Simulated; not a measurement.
Results of a calculation; reference values are marked as such.
Neutral einsteinium, 99 electrons, occupied as [Rn] 5f11 7s2. Level of theory: scalar-relativistic Kohn-Sham, r2SCAN, spin-polarised, spherical densities, finite nucleus; open shells are filled with parallel spins first (spin-orbit coupling, left out, can overturn this in heavy ions); meta-GGA in the generalised Kohn-Sham scheme; Fermi nuclear charge, rms radius 5.85 fm (estimated from 0.836 A^(1/3) + 0.57 fm) (a radial shooting solver on a logarithmic mesh with Libxc functionals). Some entries of the table are withheld. Estimate them.

orbital,occ.,eigenvalue (Ry),<r> (bohr),<1/r> (bohr^-1)
1s down,1,-10226.32,0.01220,140.8
1s up,1,-10226.32,0.01220,140.8
2s down,1,-1970.846,0.05114,33.28
2s up,1,-1970.846,0.05114,33.28
2p up,3,-1591.370,0.04873,26.56
2p down,3,-1591.370,0.04873,26.56
3s up,1,-510.2399,0.1321,12.18
3s down,1,-510.1966,0.1321,12.18
3p up,3,-406.3633,0.1381,10.32
3p down,3,-406.3171,0.1381,10.32
3d up,5,-325.9672,0.1263,9.471
3d down,5,-325.9318,0.1263,9.472
4s up,1,-135.9953,0.2840,5.332
4s down,1,-135.9758,0.2840,5.330
4p up,3,-102.0698,0.3089,4.600
4p down,3,-102.0583,0.3089,4.599
4d up,5,-71.28830,0.3195,4.147
4d down,5,-71.27326,0.3195,4.147
4f up,7,-40.01721,0.3101,3.804
4f down,7,-39.98238,0.3101,3.804
5s up,1,-31.18984,0.5804,2.444
5s down,1,-31.07437,0.5794,2.450
5p up,3,-20.43620,0.6566,2.085
5p down,3,-20.27630,0.6554,2.090
5d up,5,-9.94933,0.7589,1.753
5d down,5,-9.76033,0.7581,1.757
6s up,1,(1),1.279,1.039
6s down,1,(2),1.288,1.030
6p up,3,(3),1.622,0.7978
6p down,3,(4),1.642,0.7864
5f up,7,-0.41827,1.141,1.183
7s up,1,-0.30535,3.915,0.3174
7s down,1,-0.29565,3.997,0.3107
5f down,4,-0.24941,1.179,1.162

Answer. 
(1) 6s up eigenvalue (Ry): -4.42764
(2) 6s down eigenvalue (Ry): -4.28522
(3) 6p up eigenvalue (Ry): -1.91311
(4) 6p down eigenvalue (Ry): -1.82439

Time and hardware: the calculation behind this took 0.56 s on one thread (processor not recorded).
